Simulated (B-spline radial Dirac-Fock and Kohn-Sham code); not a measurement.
## Elastic scattering of 85.3 keV electrons by neutral lawrencium

These are calculated numbers from a radial finite-basis atomic code; the model is relativistic (Dirac) partial waves in the static field of the Dirac-Fock atom with Furness-McCarthy exchange, without polarisation or absorption potentials.

```csv
θ (°),dσ/dΩ (Å²/sr),Sherman function
5,1.16,0.000
10,0.129,0.000
15,0.0352,-0.003
20,0.0135,-0.003
25,0.00616,0.002
30,0.00321,0.018
35,0.00185,0.043
40,0.00115,0.075
45,0.000768,0.106
50,0.000545,0.128
55,0.000408,0.132
60,0.000320,0.114
65,0.000261,0.074
70,0.000220,0.015
75,0.000190,-0.060
80,0.000168,-0.143
85,0.000151,-0.229
90,0.000137,-0.314
95,0.000127,-0.392
100,0.000118,-0.461
105,0.000111,-0.518
110,0.000106,-0.561
115,0.000101,-0.589
120,9.77e-05,-0.603
125,9.47e-05,-0.602
130,9.23e-05,-0.588
135,9.04e-05,-0.561
140,8.89e-05,-0.524
145,8.77e-05,-0.477
150,8.67e-05,-0.423
155,8.60e-05,-0.361
160,8.55e-05,-0.295
165,8.51e-05,-0.225
170,8.48e-05,-0.151
175,8.47e-05,-0.076
```

The total elastic cross section is 0.341 Å², the first transport cross section 0.00290 Å² and the second, weighted with (3/2) sin²θ, 0.00577 Å². The mean deflection is ⟨1 − cos θ⟩ = 0.00850, and 0.19 % of the collisions scatter beyond 90°.

Phase shifts modulo π (rad) for κ = −1 to −5: -0.752, 0.821, 0.055, -0.439, -0.794.
